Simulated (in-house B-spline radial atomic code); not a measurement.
**Binding energies in neutral astatine**

NIST's tabulated ground configuration is [Xe] 4f14 5d10 6s2 6p5; each binding energy is the energy of the ion with one electron taken from that subshell, relaxed, less that of the parent. Level of theory: Dirac-Hartree-Fock, average of configuration, Fermi nucleus of rms radius 5.53912 fm; calculated with a radial B-spline atomic code at the basis-set limit. Energies include first-order Breit, QED and recoil terms.

```tsv
subshell	X-ray name	binding energy (eV)	-ε (eV)	relaxation (eV)
1s	K	95726.5	96384.3	99.1
2s	L1	17495.2	17628.8	59.8
3s	M1	4327.1	4376.4	34.0
3d3/2	M4	2910.8	2952.5	36.1
3d5/2	M5	2789.7	2828.6	35.2
4s	N1	1053.1	1072.1	15.4
4d3/2	N4	538.7	553.5	14.1
4d5/2	N5	511.3	525.2	13.7
4f5/2	N6	213.2	226.8	14.0
4f7/2	N7	206.9	220.1	13.7
5s	O1	206.4	212.7	5.7
5d3/2	O4	48.19	52.10	3.94
5d5/2	O5	44.25	47.92	3.75
6s	P1	24.44	25.53	1.01
6p	-	9.84	10.49	0.64
```

Relaxation = -ε minus the binding energy without Breit, QED and recoil terms.

Emission lines follow as differences of binding energies, with λ = 12398.42 eV·Å / E:

```csv
line,holes,energy (eV),wavelength (Å)
M5-N7,3d5/2 → 4f7/2,2582.8,4.8004
M4-N6,3d3/2 → 4f5/2,2697.6,4.5961
```

**Question.** What does it cost to remove both a 4d3/2 and a 5d5/2 electron?

**Answer.** 599.94 eV, which is 16.96 eV more than the two single binding energies together.

**Question.** What does it cost to remove both a 4f5/2 and a 6s electron?

**Answer.** 249.37 eV, which is 11.76 eV more than the two single binding energies together.

**Question.** What does it cost to remove both a 4f7/2 and a 5d5/2 electron?

**Answer.** 267.92 eV, which is 16.76 eV more than the two single binding energies together.

Timing: 36 timed runs behind this took 1.7 to 2.4 s of wall time each (median 1.9 s), on one thread (processor not recorded).
